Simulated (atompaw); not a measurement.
# Pseudopotential generation for aluminium (Al): PAW (atompaw), LDA (PW92), scalar-relativistic.

Al, PAW, made with atompaw 4.2.0.5 (LDA (PW92), scalar-relativistic). Core [Ne], reference 3s2 3p1. Waves: 3s (bound): rc 2.70 bohr; 3s channel at 0.4 Ry: rc 2.70 bohr; 3p (bound): rc 2.70 bohr; 3p channel at 0.3 Ry: rc 2.70 bohr; 3d channel at -0.2 Ry: rc 2.70 bohr; 3d channel at 1.4 Ry: rc 2.10 bohr. Local part: troulliermartins scheme with l = 3 at -0.5 Ry, radius 1.80 bohr. Core correction: smooth core density matched at 2.20 bohr. Augmentation charge: sinc compensation charge, radius 2.60 bohr; PAW radius 2.70 bohr; waves and projectors: modrrkj vanderbiltortho.

All-electron outer shells of the reference configuration (LDA (PW92), scalar-relativistic, ld1.x):

```json
{"shell": "2s", "level (eV)": "-107.51", "outermost node (bohr)": "0.17", "outermost maximum (bohr)": "0.50"}
{"shell": "2p", "level (eV)": "-69.72", "outermost node (bohr)": "–", "outermost maximum (bohr)": "0.43"}
{"shell": "3s", "level (eV)": "-7.83", "outermost node (bohr)": "0.80", "outermost maximum (bohr)": "2.06"}
{"shell": "3p", "level (eV)": "-2.78", "outermost node (bohr)": "0.82", "outermost maximum (bohr)": "2.64"}
```

(1) Does the generator finish with these settings?

Results:

(1) No. atompaw 4.2.0.5 stopped with "atompaw: The overlap operator has at least one negative eigenvalue!": the overlap operator built from these waves and projectors is not positive definite.

Time and hardware: the atompaw run behind this lasted 3 s of wall time on one thread (processor not recorded).
